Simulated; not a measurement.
Problem. Ionisation of neutral thorium, [Rn] 6d2 7s2, to [Rn] 6d1 7s2 as the strength of local exchange is varied. All-electron calculation, Dirac Kohn-Sham, Slater X-alpha exchange (alpha = 2/3 is LDA exchange), no correlation, spin-unpolarised, spherical densities, finite nucleus; open shells are shared between the two j in proportion to 2j + 1; Fermi nuclear charge, rms radius 5.7848 fm. Program: a radial shooting solver on a logarithmic mesh with Libxc functionals.

alpha  E(Th) (hartree)  exchange (hartree)  IE (eV)  -e of the level emptied (eV)  <r> of it (bohr)
0.619      -26468.0287           -404.5239    4.923                 1.773 (6d5/2)             3.398
0.667      -26499.4159           -436.4081    5.292                 2.064 (6d5/2)             3.320
0.724      -26536.7363           -474.3667    5.745                 2.428 (6d5/2)             3.235
0.806      -26590.5170           -529.1570    6.427                 2.986 (6d5/2)             3.126
0.829      -26605.6213           -544.5637    6.625                 3.150 (6d5/2)             3.098
0.873      -26634.5401           -574.0849    7.010                 3.472 (6d5/2)             3.046
0.988      -26710.2705           -651.5360    8.061                 4.364 (6d5/2)             2.923
x          -26732.7010           -674.5159    8.385                 4.642 (6d5/2)             2.890

Which alpha was used in the last row?

Solution. alpha = 1.022. NIST Atomic Spectra Database: 6.307 eV (measured). The Delta-SCF value meets it near alpha = 0.79. Spin polarisation and multiplet splitting are left out, so open shells lie too high by an amount that depends on their filling. Sharing an open shell by 2j + 1 raises it above the true ground level by a part of the spin-orbit splitting, which enters the differences from NIST.

Beside tabulated values, note that spin-unpolarised runs miss the spin-polarisation part of the exchange energy of open shells.

Cost: 16 timed runs behind this took 0.18 to 0.2 s of wall time each (median 0.2 s), on one thread (processor not recorded).
